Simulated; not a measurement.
Am III, configuration [Rn] 5f5.5 7p1.5 (fractional occupations, a model configuration). Calculated with a radial shooting solver on a logarithmic mesh with Libxc functionals: scalar-relativistic Kohn-Sham, LDA (Slater exchange, Perdew-Wang correlation), spin-unpolarised, spherical densities, point nucleus.

Local quantities along the radius. ELF = 1/(1 + alpha^2) is the electron localisation function; alpha = (tau - tau_W)/tau_unif compares the Pauli kinetic energy density with that of the uniform gas; r v_xc is r times the local exchange-correlation potential (hartree bohr); s = |grad rho|/(2 (3 pi^2)^(1/3) rho^(4/3)) is the reduced gradient; -r V(r) is the screened charge that the Kohn-Sham potential presents (atomic units). tau is taken from the large components.

r (bohr)	ELF	alpha	r v_xc	s	-r V(r)
0.0007305	1.000	0.01754	-0.09968	1.123	94.51
0.0008573	1.000	0.01878	-0.1126	1.030	94.42
0.001006	1.000	0.02029	-0.1270	0.9494	94.32
0.001181	1.000	0.02212	-0.1431	0.8813	94.19
0.001385	0.999	0.02438	-0.1608	0.8240	94.05
0.001626	0.999	0.02720	-0.1803	0.7765	93.88
0.001908	0.999	0.03080	-0.2016	0.7380	93.69
0.002239	0.999	0.03546	-0.2248	0.7079	93.46
0.002627	0.998	0.04160	-0.2497	0.6856	93.19
0.003083	0.998	0.04986	-0.2761	0.6709	92.88
0.003618	0.996	0.06126	-0.3038	0.6635	92.52
0.004246	0.994	0.07739	-0.3323	0.6633	92.10
0.004983	0.990	0.1009	-0.3610	0.6702	91.62
0.005847	0.982	0.1361	-0.3893	0.6838	91.07
0.006862	0.965	0.1902	-0.4163	0.7033	90.43
0.008052	0.929	0.2755	-0.4411	0.7259	89.71
0.00945	0.856	0.4107	-0.4633	0.7461	88.88
0.01109	0.723	0.6185	-0.4830	0.7525	87.94
0.01301	0.548	0.9077	-0.5020	0.7266	86.87
0.01527	0.401	1.222	-0.5236	0.6495	85.67
0.01792	0.337	1.404	-0.5532	0.5229	84.31
0.02103	0.364	1.320	-0.5957	0.3884	82.78
0.02468	0.475	1.052	-0.6519	0.3015	81.07
0.02896	0.617	0.7880	-0.7169	0.2823	79.16
0.03399	0.718	0.6273	-0.7818	0.3154	77.04
0.03988	0.745	0.5850	-0.8365	0.3767	74.70
0.0468	0.688	0.6727	-0.8741	0.4423	72.14
0.05493	0.541	0.9213	-0.8959	0.4752	69.35
0.06446	0.387	1.260	-0.9174	0.4222	66.32
0.07564	0.359	1.337	-0.9642	0.2907	63.07
0.08876	0.482	1.036	-1.046	0.2044	59.59
0.1042	0.644	0.7438	-1.139	0.2290	55.92
0.1222	0.704	0.6488	-1.204	0.3227	52.07
0.1434	0.613	0.7938	-1.217	0.4259	48.10
0.1683	0.398	1.231	-1.199	0.4380	44.03
0.1975	0.315	1.476	-1.220	0.2744	39.90
0.2318	0.477	1.048	-1.321	0.1548	35.76
0.272	0.671	0.6998	-1.436	0.2117	31.68
0.3192	0.711	0.6375	-1.479	0.3477	27.81
0.3746	0.592	0.8306	-1.426	0.4947	24.22
0.4396	0.369	1.307	-1.327	0.5411	20.94
0.5159	0.322	1.452	-1.284	0.3851	17.95
0.6055	0.514	0.9733	-1.325	0.2900	15.21
0.7105	0.638	0.7539	-1.362	0.3623	12.73
0.8338	0.573	0.8639	-1.343	0.4745	10.54
0.9785	0.439	1.129	-1.287	0.5320	8.678
1.148	0.400	1.224	-1.240	0.5147	7.149
1.347	0.485	1.030	-1.211	0.5259	5.938
1.581	0.576	0.8580	-1.166	0.6481	5.006
1.856	0.550	0.9043	-1.077	0.8909	4.303
2.178	0.342	1.387	-0.9424	1.249	3.771
2.555	0.094	3.112	-0.7982	1.562	3.366
2.999	0.034	5.364	-0.7057	1.310	3.085
3.519	0.074	3.536	-0.6903	0.9009	2.922
4.13	0.231	1.825	-0.6916	1.085	2.814
4.846	0.303	1.516	-0.6539	1.702	2.707
5.687	0.205	1.968	-0.5650	2.826	2.583
6.674	0.076	3.498	-0.4391	5.011	2.443
7.832	0.014	8.257	-0.3021	9.777	2.303
9.191	0.001	26.29	-0.1803	21.56	2.180
10.79	0.000	116.6	-0.09111	55.12	2.091

On this mesh the ELF has minima near r = 0.018, 0.076, 0.20, 0.52, 1.1, 3.0 bohr, which separate the shells, and maxima near 0.040 (0.75), 0.12 (0.70), 0.32 (0.71), 0.71 (0.64), 1.6 (0.58), 4.8 (0.30).

Timing: the calculation behind this needed 0.29 s (wall time) on one thread of Intel Xeon Platinum 8259CL. The host was shared, so the time is rough.
